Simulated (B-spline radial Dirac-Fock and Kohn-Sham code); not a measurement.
# No⁷⁺: eigenvalues, ΔSCF and the reference

System: the No⁷⁺ ion, configuration [Rn] 5f9.

The density-functional columns are spherical, spin-unpolarised Dirac-Kohn-Sham results without Breit or QED terms: −ε is minus the orbital energy of the initial state and ΔSCF the difference of two total energies. The reference in the last column comes from Dirac-Fock (average of configuration) total-energy differences with a finite nucleus, the Breit interaction including its frequency dependence, and self-energy and vacuum-polarisation corrections. All numbers are from a radial atomic solver, in eV; a selection of levels is shown. For the 1s level of heavy atoms much of the gap between ΔSCF and the reference is the Breit and QED part, -1065.6 eV here; for other levels the error of the functional can be larger.

| level | PBE −ε | PBE ΔSCF | LDA −ε | LDA ΔSCF | Dirac-Fock |
| --- | --- | --- | --- | --- | --- |
| K (1s) | 149581.5 | 150511.5 | 149475.6 | 150401.4 | 149324.9 |
| L1 (2s) | 29190.9 | 29374.1 | 29172.4 | 29356.0 | 29358.1 |
| L2 (2p1/2) | 28304.5 | 28549.1 | 28294.6 | 28539.3 | 28382.8 |
| L3 (2p3/2) | 21819.0 | 21994.2 | 21815.9 | 21991.4 | 21977.7 |
| M1 (3s) | 7685.6 | 7742.8 | 7680.7 | 7738.0 | 7813.3 |
| M2 (3p1/2) | 7268.1 | 7330.7 | 7265.8 | 7328.5 | 7367.7 |
| M3 (3p3/2) | 5734.0 | 5785.3 | 5733.4 | 5784.9 | 5841.1 |
| M4 (3d3/2) | 5077.8 | 5140.0 | 5078.1 | 5140.3 | 5159.4 |
| M5 (3d5/2) | 4787.8 | 4846.6 | 4788.2 | 4847.0 | 4873.9 |
| N1 (4s) | 2151.9 | 2178.3 | 2149.7 | 2176.2 | 2231.6 |
| N2 (4p1/2) | 1955.3 | 1982.0 | 1954.3 | 1981.1 | 2023.5 |
| N3 (4p3/2) | 1535.0 | 1558.6 | 1534.2 | 1557.9 | 1601.7 |
| N4 (4d3/2) | 1225.4 | 1249.5 | 1225.4 | 1249.6 | 1276.8 |
| N5 (4d5/2) | 1151.7 | 1175.0 | 1151.7 | 1175.1 | 1202.8 |
| N6 (4f5/2) | 744.0 | 768.9 | 744.6 | 769.5 | 773.3 |
| N7 (4f7/2) | 723.3 | 747.8 | 723.8 | 748.4 | 753.2 |
| O1 (5s) | 584.5 | 599.2 | 584.8 | 599.5 | 619.8 |
| O2 (5p1/2) | 501.8 | 516.2 | 502.4 | 516.8 | 530.8 |
| O3 (5p3/2) | 390.1 | 403.3 | 390.0 | 403.2 | 420.4 |
| O4 (5d3/2) | 268.5 | 281.1 | 268.6 | 281.2 | 287.5 |
| O5 (5d5/2) | 251.7 | 264.1 | 251.8 | 264.1 | 270.7 |
| O6,7 (5f) | 112.2 | 122.9 | 112.5 | 123.2 | 120.7 |
| P1 (6s) | 164.3 | 173.5 | 164.7 | 174.0 | 176.9 |
| P2 (6p1/2) | 136.6 | 145.4 | 137.1 | 145.9 | 144.3 |
| P3 (6p3/2) | 113.8 | 121.6 | 114.2 | 122.0 | 120.5 |

Q: Order the estimates of the K (1s) level by their distance from the Dirac-Fock value, nearest first.
A. PBE ΔSCF
B. LDA ΔSCF
C. LDA −ε
D. PBE −ε

A: C (150.7 eV), D (256.6 eV), B (1076.5 eV), A (1186.6 eV).

An eigenvalue near the reference for a deep level is a cancellation of errors: it lacks relaxation, carries self-interaction and omits Breit and QED terms.

Values without a named source are computed, but for edge energies of neutral atoms, which are taken from tables.

One of the runs behind this took 49 s of wall time on one thread of AMD EPYC 7571. The host was shared, so the time is rough.
